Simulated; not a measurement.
**One elementary step**

Start structure (CH13N2OSi3, doublet), relaxed at PBE0-D4/def2-TZVP:

```
20
angstrom
Si -0.2499 -1.1221 -0.1418
N 0.4914 -0.2092 -1.4342
Si 0.0992 1.4575 -1.7621
N -0.6119 0.0014 1.1130
Si 0.3246 0.8211 2.3370
C -1.8610 -1.9189 -0.6779
H 2.1799 -0.0775 -0.2201
O 2.5924 -0.0637 0.6573
H 0.8119 -0.7407 -2.2321
H -1.3678 1.7063 -1.7240
H 0.7540 2.3637 -0.7889
H 0.5983 1.7590 -3.1305
H -1.5965 0.0093 1.3475
H -0.7109 1.3539 3.2705
H 1.0983 1.9688 1.8142
H 1.1996 -0.0916 3.1126
H -2.5774 -1.1473 -0.9813
H -1.7006 -2.5848 -1.5284
H -2.2983 -2.5068 0.1322
H 2.8245 -0.9784 0.8368
```

The step: CH₁₁N₂Si₃ ([CH3][Si]([NH][SiH3])[NH][SiH3]) + H₂O → CH₈NOSi₂ ([CH3][Si]([OH])[NH][SiH3]) + SiNH₅ ([NH2][SiH3]); bonds formed: Si1–O8, N2–H7; bonds broken: Si1–N2, H7–O8. Computed with an electronic-structure code (basis: def2-TZVPP and def2-QZVPP); correlated methods freeze the cores; orbitals are unrestricted. Extrapolation: Hartree–Fock as exp(−7.88 √X), correlation as X^−2.97. Energies below are by CCSD(T) at an estimated basis limit (MP2 extrapolated from triple and quadruple zeta, plus CCSD(T) − MP2 in triple zeta).

Problem. What are the electronic barrier and the energy of the step, from the start structure to the end structure? (An estimate is asked for; the value comes from the calculation.)

Solution. By the calculation: Barrier 0.860 eV; step energy -0.378 eV (downhill); reverse barrier, their difference, 1.238 eV. Barrier and step energy count from the start structure, the reverse barrier from the end structure.

The saddle point: One imaginary mode of 1135i cm⁻¹.
```csv
pair,start (Å),saddle (Å),end (Å)
Si1–O8,3.14,2.07,1.67
N2–H7,2.08,1.24,1.01
Si1–N2,1.75,1.89,3.73
H7–O8,0.97,1.26,2.22
```

Zero-point energy (harmonic, PBE0-D4): ZPE is 3.950 eV at the start and 3.880 eV at the saddle, so the barrier goes from 0.860 to 0.790 eV.

No T1 diagnostic of these runs exceeds 0.014. ⟨S²⟩ of the unrestricted Hartree–Fock references: 0.75 to 0.76 (a pure state has 0.75).

The step is the kind of ligand exchange by which a precursor binds to a hydroxyl group, or is hydrolysed, in atomic layer deposition of oxides. Here a small cluster stands in for the surface site.

Labels in which every atom is bracketed show which atoms are joined, not bond orders.

For scale, one of the runs: CCSD(T)/def2-TZVPP, 432 basis functions, launched by `dft run in.yaml --threads 4 --pin off --events-out ev --progress --plain --max-ram 46080MiB --backend cuda --devices 0, --max-vram 37GiB`. The run took 2.4 min on 4 CPU threads of an AMD EPYC 7R13 and a share of one NVIDIA H100 (shared host), with 2.1 GiB of host memory at its peak.
